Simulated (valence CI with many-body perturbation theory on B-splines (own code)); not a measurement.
## Hs LXXV: magnetic and hyperfine properties of the levels

Computed by valence CI with perturbative core correlation (CI+MBPT): six valence electrons over a frozen Dirac-Fock core [Ar] 3d10, radial functions for each j: 9 s, 9 p, 8 d, 6 f, 3 g, 1 h, with the one-electron correlation potential Σ1, the two-electron term Σ2, the three-electron term Σ3, Breit, model QED; selected CI, second order for the rest, scaled by the run's own slope (own B-spline code, finite nucleus).

No measured spectrum was set against this ion. As an estimate, large intervals hold to a few tenths of a per cent, small ones and those within an open d or f shell to about a per cent. Among the levels kept, up to 690 cm⁻¹ of a level comes from second order outside the variational space, and about a tenth of that is noise between levels of different J, which matters for small intervals.

A/g_I is the dipole constant over the nuclear g factor μ/I (μ in nuclear magnetons, uniformly magnetised nucleus), B/Q the quadrupole constant per barn. Both hold the static response of the core; the bare values leave it out. Large factors of s and p1/2 electrons are usually good to 5 to 10 %; those of open d and f shells near neutrality can be off by tens of per cent, and small factors of p3/2, d and f electrons come from cancelling terms and can be off by a factor of two or in sign, in half-filled shells by more. B is blank for J = 1/2, where it vanishes, and for nearly pure S terms. Energies count from the lowest level. Levels with J = 0 are left out.

Levels are named by their leading jj configuration (3d3/2^4 stands for four electrons in 3d with j = 3/2), which in mixed levels can hold well under half, so a name can repeat and another be missing. Letters in brackets count levels of one name in rising energy.

```
                             Level  E (eV)      g  A/g_I (MHz)  A/g_I bare  B/Q (MHz/b)  B/Q bare
        (4s^2 4p1/2^2 4p3/2^2) J=2     0.0  1.324       255000      245000        23000     22500
    (4s^2 4p1/2^2 4p3/2 4d3/2) J=2   282.4  1.045       196000      191000        -6220     -6060
    (4s^2 4p1/2^2 4p3/2 4d3/2) J=1   289.4  1.078       191000      187000      -279000   -273000
    (4s^2 4p1/2^2 4p3/2 4d3/2) J=3   289.7  1.067       195000      190000       686000    672000
    (4s^2 4p1/2^2 4p3/2 4d5/2) J=4   425.5  1.242       125000      121000       676000    661000
    (4s^2 4p1/2^2 4p3/2 4d5/2) J=2   434.0  1.215        68500       68200      -393000   -384000
    (4s^2 4p1/2^2 4p3/2 4d5/2) J=3   450.6  1.215       109000      106000       -61600    -60100
    (4s^2 4p1/2^2 4p3/2 4d5/2) J=1   457.6  1.067      -109000     -100000        85200     83400
        (4s^2 4p1/2^2 4d3/2^2) J=2   570.6  0.772       137000      138000         1170      1140
    (4s^2 4p1/2^2 4d3/2 4d5/2) J=3   718.9  1.065        75100       75800         9980      9300
    (4s^2 4p1/2^2 4d3/2 4d5/2) J=4   721.9  1.033        88000       88200       288000    282000
    (4s^2 4p1/2^2 4d3/2 4d5/2) J=2   726.1  1.130        60800       61400       -82000    -81200
    (4s^2 4p1/2^2 4d3/2 4d5/2) J=1   731.3  1.496       -16700      -16200        35800     35200
    (4s^2 4p1/2^2 4p3/2 4f5/2) J=3   746.3  0.983        88800       88400      -122000   -121000
    (4s^2 4p1/2^2 4p3/2 4f5/2) J=2   748.2  0.969       382000      376000      -420000   -411000
    (4s^2 4p1/2^2 4p3/2 4f5/2) J=1   751.5  0.919      -642000     -624000       -98000    -96400
          (4s^2 4p1/2 4p3/2^3) J=1   758.5  1.052      -801000     -781000      -138000   -135000
    (4s^2 4p1/2^2 4p3/2 4f5/2) J=4   761.8  1.061       105000      104000       454000    442000
          (4s^2 4p1/2 4p3/2^3) J=2   765.9  1.100      1470000     1430000      -580000   -567000
    (4s^2 4p1/2^2 4p3/2 4f7/2) J=5   795.4  1.191        86800       84900       596000    578000
    (4s^2 4p1/2^2 4p3/2 4f7/2) J=3   795.9  1.142        16000       17800      -471000   -464000
    (4s^2 4p1/2^2 4p3/2 4f7/2) J=4   797.7  1.152        64600       63800      -150000   -151000
    (4s^2 4p1/2^2 4p3/2 4f7/2) J=2   809.1  1.041       -99700      -92200       168000    161000
        (4s^2 4p1/2^2 4d5/2^2) J=4   881.2  1.177        50200       50800        74400     72700
        (4s^2 4p1/2^2 4d5/2^2) J=2   885.2  1.188        46400       47200       -47200    -46200
          (4s 4p1/2^2 4p3/2^3) J=2   963.2  1.479      3940000     3840000      -583000   -570000
          (4s 4p1/2^2 4p3/2^3) J=1   984.1  1.172     -3240000    -3160000      -260000   -255000
    (4s^2 4p1/2^2 4d3/2 4f5/2) J=4  1021.4  0.833       109000      111000       124000    119000
    (4s^2 4p1/2^2 4d3/2 4f5/2) J=2  1026.4  0.889       422000      414000      -139000   -137000
    (4s^2 4p1/2 4p3/2^2 4d3/2) J=1  1030.2  1.018       726000      709000       -67300    -66300
(4s^2 4p1/2 4p3/2^2 4d3/2) J=2 [a]  1031.5  0.964       505000      495000      -228000   -224000
(4s^2 4p1/2 4p3/2^2 4d3/2) J=3 [a]  1034.3  0.990       687000      672000        11400     10900
    (4s^2 4p1/2^2 4d3/2 4f5/2) J=3  1042.6  0.890       159000      158000         1330       126
    (4s^2 4p1/2 4p3/2^2 4d3/2) J=4  1042.9  1.028       947000      924000       117000    116000
    (4s^2 4p1/2^2 4d3/2 4f5/2) J=1  1050.2  0.906       -86000      -80400        12900     11900
```

Cost: the calculation behind this took 12 min on one thread of Intel Xeon at 2.3 GHz. The host was shared with other jobs.
